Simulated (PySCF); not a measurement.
Ga(F)(Me)2(OH2) (C2H8FGaO), SMILES O.[CH3][Ga]([CH3])[F] (of its parts, which are bonded in the computed structure), neutral, multiplicity 1.

Coordinates come from a PBE0-D3(BJ)/def2-SVP optimisation.

Two levels are set side by side: TDA-PBE/def2-SVPD (PySCF) and TDA-CAM-B3LYP/def2-SVPD (PySCF). Vertical, same geometry. The lowest singlet is HOMO→LUMO 98 % with PBE and HOMO→LUMO 95 % with the other functional; states are paired by order. Differences are taken from unrounded values.

| quantity | TDA-CAM-B3LYP |
|---|---|
| lowest singlet excitation (eV) | 6.70 |
| lowest triplet excitation (TDA) (eV) | 6.36 |
| first bright state (f over 0.05) (eV) | 6.70 |
| its oscillator strength | 0.10 |

What does TDA-PBE give, and how far is it from TDA-CAM-B3LYP? (An estimate is asked for; the answer gives what the named calculation found.)


```
quantity                               TDA-PBE  TDA-PBE minus TDA-CAM-B3LYP
-------------------------------------  -------  ---------------------------
lowest singlet excitation (eV)            5.44                        -1.26
lowest triplet excitation (TDA) (eV)      5.27                        -1.09
first bright state (f over 0.05) (eV)     6.31                        -0.38
its oscillator strength                   0.08                        -0.02
```

A lower first singlet is the usual sign of a functional without exact exchange. Differences between two approximate levels are no errors against the true value.

Rough cost on one machine, each run with all the roots and properties that it gave: TDA-CAM-B3LYP against TDA-PBE about 5 times.
